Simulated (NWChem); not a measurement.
```csv
,SMILES,formula,geometry optimised at
A,[SH][Ca][OH],CaH2SO,PBE0/def2-SVP
B,[Be]([SeH])[CH3],CH4BeSe,PBE0/def2-SVP
C,F[Se][GeH3],GeH3SeF,PBE0/def2-SVP
D,[OH][Be][SeH],BeH2SeO,PBE0/def2-SVP
```

Rank by dipole moment, lowest first, as NWChem gives it at B3LYP/def2-TZVP. Flexible species stand in one conformer each, which need not be the lowest.

B (0.98 D), D (1.92 D), C (2.30 D), A (3.95 D)
